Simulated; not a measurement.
Basis sets compared for [FeCp(C6H5CCH)]+ (C₁₃H₁₁Fe⁺). Charge 1, multiplicity 1. Geometry r2SCAN-D4/def2-SVP. The program on 2 threads of AMD EPYC 7R13 on a shared host and a share (18 GiB) of an NVIDIA H100 80GB HBM3; times are rough, and most runs start from earlier orbitals.

Cartesian coordinates in Å:
```
Fe -0.3252 0.0852 0.2611
C -2.3526 0.0519 0.5922
C -1.8877 -1.2448 0.2092
C -1.2801 -1.1337 -1.0805
C -1.3701 0.2312 -1.4951
C -2.0332 0.9642 -0.4613
H -2.8424 0.3053 1.5334
H -1.9588 -2.1539 0.8082
H -0.7970 -1.9393 -1.6358
H -0.9708 0.6451 -2.4223
H -2.2359 2.0362 -0.4641
C 1.6837 -0.0575 -0.3108
C 2.2526 -0.4931 -1.5402
C 2.7623 -0.8626 -2.5805
C 1.3066 1.3114 -0.1265
C 0.6664 1.7257 1.0655
C 0.3795 0.7859 2.0879
C 0.7467 -0.5729 1.9171
C 1.3872 -0.9961 0.7287
H 3.2250 -1.1865 -3.4979
H 1.4542 2.0164 -0.9479
H 0.3197 2.7579 1.1601
H -0.1854 1.0934 2.9712
H 0.4604 -1.3139 2.6679
H 1.5949 -2.0554 0.5605
```

Single mean-field runs in def2-TZVP are fitted with def2-universal-jkfit. The restricted singlet is unstable towards broken spin symmetry in Hartree–Fock (as tested in another run); at PBE-D4/def2-SVP, PBE0-D4/def2-SVP, PBE0-D4/def2-TZVP this wasn't settled.

```
           level  functions  energy (Eh)  HOMO (eV)  LUMO (eV)  wall time
 PBE-D4/def2-SVP        268   -1764.1456      -9.70      -6.79       10 s
PBE0-D4/def2-SVP        268   -1764.1518     -11.24      -5.47      9.5 s
```

**Question.** Estimate the rows for PBE-D4/def2-TZVP, PBE0-D4/def2-TZVP (with forces).

**Answer.** 
| level | functions | energy (Eh) | HOMO (eV) | LUMO (eV) | wall time |
| --- | --- | --- | --- | --- | --- |
| PBE-D4/def2-TZVP | 514 | -1764.8446 | -9.71 | -6.77 | 12 s |
| PBE0-D4/def2-TZVP (with forces) | 514 | -1764.8426 | -11.18 | -5.43 | 13 s |
